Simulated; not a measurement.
Born–Oppenheimer molecular dynamics of ClF$_{2}$HSi (5 atoms, charge 0, multiplicity 1). It starts from a relaxed structure.

The calculation used an electronic-structure code, RKS PBE0-D4/def2-SVP.

```yaml
ensemble: NVT, Langevin thermostat
time_step: 1 fs
steps_asked: 250
set_temperature: 300 K
friction: 0.001 /fs
seed: 129224
```

Frames 10 fs apart, positions in Å, forces in eV/Å.

Velocities at 70.0 fs (Å/ps):

```
Si 2.60 -3.88 -1.59
H -0.44 -11.08 13.24
Cl 0.10 4.67 1.19
F -2.35 -3.50 -1.47
F -1.27 -0.11 -3.48
```

```xyz
5
Properties=species:S:1:pos:R:3:forces:R:3 time_fs=70.0 energy_less_start_eV=0.037 T=196
Si 0.033 -0.117 -0.051 1.30 0.49 0.40
H 0.010 -0.279 1.394 -0.04 -0.12 0.33
Cl 1.965 0.227 -0.681 -0.56 -0.05 0.08
F -0.895 1.111 -0.436 -0.33 0.49 -0.29
F -0.516 -1.405 -0.775 -0.37 -0.81 -0.50
5
Properties=species:S:1:pos:R:3:forces:R:3 time_fs=80.0 energy_less_start_eV=0.029 T=195
Si 0.069 -0.145 -0.052 -0.78 0.52 -0.68
H -0.008 -0.386 1.371 0.07 -0.04 0.53
Cl 1.960 0.271 -0.669 -0.14 -0.06 -0.02
F -0.923 1.079 -0.453 0.59 -0.42 0.19
F -0.534 -1.421 -0.821 0.27 0.01 -0.03
5
Properties=species:S:1:pos:R:3:forces:R:3 time_fs=90.0 energy_less_start_eV=0.058 T=170
Si 0.081 -0.171 -0.059 -1.33 -0.31 -0.04
H 0.021 -0.463 1.410 0.05 0.16 -0.53
Cl 1.952 0.314 -0.650 0.06 -0.09 -0.11
F -0.930 1.033 -0.464 0.54 -0.30 0.30
F -0.544 -1.442 -0.867 0.68 0.54 0.38
5
Properties=species:S:1:pos:R:3:forces:R:3 time_fs=100.0 energy_less_start_eV=0.062 T=149
Si 0.052 -0.202 -0.072 0.98 -0.30 0.50
H 0.087 -0.482 1.386 -0.21 0.00 -0.29
Cl 1.944 0.352 -0.632 -0.31 -0.27 -0.07
F -0.911 0.984 -0.462 -0.68 0.94 -0.05
F -0.527 -1.442 -0.895 0.22 -0.37 -0.09
5
Properties=species:S:1:pos:R:3:forces:R:3 time_fs=110.0 energy_less_start_eV=0.058 T=154
Si 0.046 -0.236 -0.080 0.73 0.53 -0.24
H -0.005 -0.534 1.328 -0.02 -0.20 0.61
Cl 1.928 0.381 -0.619 -0.32 -0.37 0.01
F -0.916 0.970 -0.445 -0.52 0.63 -0.04
F -0.504 -1.461 -0.928 0.13 -0.58 -0.33
5
Properties=species:S:1:pos:R:3:forces:R:3 time_fs=120.0 energy_less_start_eV=0.064 T=149
Si 0.065 -0.256 -0.085 -1.41 0.28 -0.57
H -0.090 -0.664 1.316 0.21 0.09 0.11
Cl 1.906 0.399 -0.607 0.13 -0.23 -0.02
F -0.944 0.981 -0.426 0.52 -0.67 0.27
F -0.476 -1.502 -0.975 0.55 0.53 0.22
5
Properties=species:S:1:pos:R:3:forces:R:3 time_fs=130.0 energy_less_start_eV=0.041 T=191
Si 0.048 -0.266 -0.109 -0.62 -0.51 0.48
H -0.028 -0.701 1.330 0.03 0.25 -0.59
Cl 1.886 0.407 -0.595 0.30 -0.11 -0.16
F -0.954 0.960 -0.397 -0.03 -0.26 0.04
F -0.423 -1.528 -1.013 0.32 0.63 0.22
5
Properties=species:S:1:pos:R:3:forces:R:3 time_fs=140.0 energy_less_start_eV=0.064 T=173
Si 0.019 -0.286 -0.134 1.29 0.01 0.94
H 0.033 -0.676 1.276 -0.23 -0.14 0.13
Cl 1.872 0.409 -0.584 0.19 -0.06 -0.23
F -0.962 0.924 -0.365 -0.96 0.63 -0.31
F -0.353 -1.527 -1.042 -0.29 -0.44 -0.54
5
Properties=species:S:1:pos:R:3:forces:R:3 time_fs=150.0 energy_less_start_eV=0.039 T=193
Si 0.025 -0.303 -0.131 0.18 0.68 -0.09
H -0.101 -0.707 1.244 0.03 -0.31 0.64
Cl 1.870 0.411 -0.583 0.09 -0.06 -0.03
F -1.003 0.914 -0.344 -0.08 -0.25 -0.27
F -0.290 -1.539 -1.089 -0.21 -0.06 -0.25
5
Properties=species:S:1:pos:R:3:forces:R:3 time_fs=160.0 energy_less_start_eV=0.076 T=129
Si 0.034 -0.305 -0.113 -0.88 -0.38 -0.51
H -0.177 -0.839 1.262 0.27 0.23 -0.29
Cl 1.874 0.414 -0.582 -0.04 0.01 0.18
F -1.048 0.899 -0.339 0.66 -0.87 -0.02
F -0.238 -1.549 -1.145 -0.01 1.02 0.64
5
Properties=species:S:1:pos:R:3:forces:R:3 time_fs=170.0 energy_less_start_eV=0.045 T=163
Si 0.023 -0.312 -0.114 0.44 -0.51 -0.04
H -0.078 -0.884 1.268 0.00 0.34 -0.46
Cl 1.881 0.413 -0.573 -0.25 0.06 0.23
F -1.062 0.854 -0.337 0.11 -0.29 -0.01
F -0.193 -1.515 -1.172 -0.30 0.40 0.28
5
Properties=species:S:1:pos:R:3:forces:R:3 time_fs=180.0 energy_less_start_eV=0.084 T=143
Si 0.032 -0.327 -0.131 1.41 0.81 0.51
H 0.021 -0.794 1.234 -0.21 -0.31 0.51
Cl 1.885 0.412 -0.552 -0.02 0.22 0.06
F -1.070 0.790 -0.332 -0.58 0.49 -0.17
F -0.161 -1.466 -1.186 -0.60 -1.22 -0.92
```

Of the whole run (250 fs, mean temperature of the second half 170 K): The mean temperature of the second half is 43 % below the set value. A run of 0.25 ps of so small a system gives no equilibrium averages.

Run time: 6.6 min on 1 thread of Arm Neoverse V2, with other jobs on the host, peak memory 0.13 GiB.
